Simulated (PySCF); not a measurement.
Structure elucidation problem

The spectra below were simulated for a compound C6H5BCl2.

1H NMR (400 MHz, computed): δ 8.64 (d, 2H), 7.91 (t, 1H), 7.75 (m, 2H).

13C{1H} NMR (computed): δ 145.3 (CH), 142.5 (CH), 139.5 (C), 134.3 (CH).

Calculated, not measured (PySCF 2.14.0 with density-fitted response routines): σ from GIAO-B97-2/pcSseg-2, geometry: PBE0-D3(BJ)/def2-TZVP. Averaged over atoms made equivalent by symmetry, fast rotation or ring inversion, non-relativistic Hamiltonian, a single conformation, no solvent.

δ = σ(ref) − σ, references computed at the same level: 1H and 13C against TMS.

Q: Propose a structure and justify it.

A: 
1. 4 carbon signals for 6 carbons: some carbons are equivalent by symmetry or fast rotation.
2. Carbon types of the structure: 1 × C, 5 × CH, which accounts for all hydrogens.
3. δC 145.3, 142.5, 134.3: aromatic CH.
4. δC 139.5: substituted aromatic carbon.
5. δH 8.64, 7.91, 7.75: hydrogen on an aromatic CH; it sits in the deshielding region of the aromatic ring current.

These data were computed for phenyldichloroborane (SMILES ClB(Cl)c1ccccc1).

The data come from this structure; uniqueness wasn't tested.

A carbon bonded to boron is broadened by the quadrupolar boron nucleus and is often missing from a measured spectrum. Shifts are as computed. Against solution values, carbons near 30 ppm lie about +3 ppm off and those near 130 ppm about +7 ppm. Of 1309 compounds with measured shifts, 239 miss one by over three times the rms of a fit or turn the order of signals round; such compounds aren't used in these exercises. No couplings were computed; multiplicities are counted from neighbouring protons, with m where these are inequivalent, close in shift, in a saturated or five-membered ring or joined by F or P, and br s for small geminal =CH2 splittings.

Timing: the B97-2/pcSseg-2 NMR shielding run behind this (14 atoms in its input) took 2.7 min on 2 threads of Intel Xeon at 2.5 GHz, with a peak memory of 2.8 GiB. The host was shared with other jobs.
